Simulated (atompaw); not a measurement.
## Cutoff test, B (Z = 5), PAW (atompaw)

```json
{
  "Element": "B (Z = 5)",
  "Generator": "atompaw 4.2.0.5",
  "Type": "PAW",
  "Functional": "PBE",
  "Relativity": "scalar-relativistic",
  "Frozen core": "[He]",
  "Valence charge": "3",
  "Reference configuration": "2s2 2p1",
  "Partial waves": "2s (bound): rc 2.00 bohr; 2s channel at 2.35 Ry: rc 2.00 bohr; 2p (bound): rc 2.00 bohr; 2p channel at 0.05 Ry: rc 2.00 bohr; 3d channel at 0.4 Ry: rc 2.00 bohr; 3d channel at 2.15 Ry: rc 1.80 bohr",
  "Local potential": "bessel scheme, radius 1.85 bohr",
  "Core correction": "smooth core density matched at 1.10 bohr",
  "Augmentation charge": "sinc compensation charge, radius 1.65 bohr; PAW radius 2.00 bohr; waves and projectors: custom polynom gramschmidtortho"
}
```

The pseudo-atom Hamiltonian at the reference potential is diagonalised in spherical Bessel functions j_l(qr) that vanish at 20 bohr, with q² up to the cutoff. All-electron valence levels (Ry): 2s -0.6941, 2p -0.2651.

Q: How do the lowest levels (Ry) of each channel move with the cutoff, and are there ghosts?

A:

| cutoff (Ry) | s #1 | s #2 | p #1 | d #1 | d #2 | f #1 | f #2 | Σ f·Δε (mRy) |
| --- | --- | --- | --- | --- | --- | --- | --- | --- |
| 8 | -0.6939 | -0.0123 | -0.2354 | 0.0661 | 0.1602 | 0.1129 | 0.2439 | 30.0 |
| 10 | -0.6939 | -0.0123 | -0.2529 | 0.0661 | 0.1601 | 0.1129 | 0.2439 | 12.5 |
| 12 | -0.6940 | -0.0123 | -0.2611 | 0.0661 | 0.1601 | 0.1129 | 0.2439 | 4.2 |
| 15 | -0.6940 | -0.0123 | -0.2646 | 0.0661 | 0.1601 | 0.1129 | 0.2439 | 0.5 |
| 18 | -0.6940 | -0.0123 | -0.2650 | 0.0661 | 0.1601 | 0.1129 | 0.2439 | 0.2 |
| 21 | -0.6940 | -0.0123 | -0.2650 | 0.0661 | 0.1601 | 0.1129 | 0.2439 | 0.1 |
| 400 | -0.6941 | -0.0123 | -0.2651 | 0.0661 | 0.1601 | 0.1129 | 0.2439 | 0.0 |

Result: no extra level below or beside the all-electron valence levels (s, p, d, f tested); 10 mRy is reached at 12 Ry and 1 mRy at 15 Ry.

The atompaw run behind this took 0.58 s (wall time) on one thread (processor not recorded).
